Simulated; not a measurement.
The numbers below are computed, except where a source is named.
Ionisation ladder of astatine, from At44+ to At65+. Each ion is in the ground configuration listed by NIST, and IE = E(next ion) - E(this ion). Level of theory: non-relativistic Kohn-Sham, TPSS, spin-polarised, spherical densities, point nucleus; open shells are filled with parallel spins first (spin-orbit coupling, left out, can overturn this in heavy ions); meta-GGA in the generalised Kohn-Sham scheme; relativity is left out, which matters for an element this heavy (a radial shooting solver on a logarithmic mesh with Libxc functionals).

species      configuration  IE, Delta-SCF (eV)  -e(HOMO) (eV)     HOMO  IE, NIST (eV)       kind  error (eV)
At44+             [Kr] 4d5              2287.0         2254.9    4d up           2266     theory       +21.0
At45+             [Kr] 4d4              2351.4         2319.1    4d up           2373     theory       -21.6
At46+             [Kr] 4d3              2416.1         2383.7    4d up           2439     theory       -22.9
At47+             [Kr] 4d2              2481.1         2448.6    4d up           2510     theory       -28.9
At48+             [Kr] 4d1              2546.3         2513.7    4d up           2576     theory       -29.7
At49+                 [Kr]              2798.6         2767.5       4p           2841     theory       -42.4
At50+    [Ar] 3d10 4s2 4p5              2860.4         2829.6  4p down           2905     theory       -44.6
At51+    [Ar] 3d10 4s2 4p4              2921.0         2891.0  4p down           2977     theory       -56.0
At52+    [Ar] 3d10 4s2 4p3              3002.4         2970.7    4p up           3042     theory       -39.6
At53+    [Ar] 3d10 4s2 4p2              3065.4         3034.0    4p up           3312     theory      -246.6
At54+    [Ar] 3d10 4s2 4p1              3127.2         3096.6    4p up           3388     theory      -260.8
At55+        [Ar] 3d10 4s2              3290.2         3261.2       4s           3573     theory      -282.8
At56+        [Ar] 3d10 4s1              3358.9         3329.6    4s up           3649  semi-emp.      -290.1
At57+            [Ar] 3d10              6000.0         5925.6       3d           5976     theory       +24.0
At58+             [Ar] 3d9              6149.4         6074.5  3d down           6122     theory       +27.4
At59+             [Ar] 3d8              6299.6         6224.3  3d down           6279     theory       +20.6
At60+             [Ar] 3d7              6450.4         6374.9  3d down           6445     theory        +5.4
At61+             [Ar] 3d6              6601.7         6526.0  3d down           6604     theory        -2.3
At62+             [Ar] 3d5              6800.1         6721.9    3d up           6759     theory       +41.1
At63+             [Ar] 3d4              6957.1         6878.5    3d up           7068     theory      -110.9
At64+             [Ar] 3d3              7114.9         7035.9    3d up           7230     theory      -115.1
At65+             [Ar] 3d2              7273.2         7193.9    3d up           7410     theory      -136.8

Reference values: NIST Atomic Spectra Database (exp. = measured, semi-emp. = semi-empirical, theory = theoretical value adopted there). The ionisation energy per charge of the ion left behind rises most, in proportion, at At57+ ([Ar] 3d10), from 58.928 to 103.45 eV. Relativity is left out here, which matters for elements this heavy. Open shells are spherical and high-spin; term and fine-structure splittings are not resolved.

Timing: 23 timed runs behind this took 0.09 to 0.15 s of wall time each (median 0.13 s), on one thread (processor not recorded).
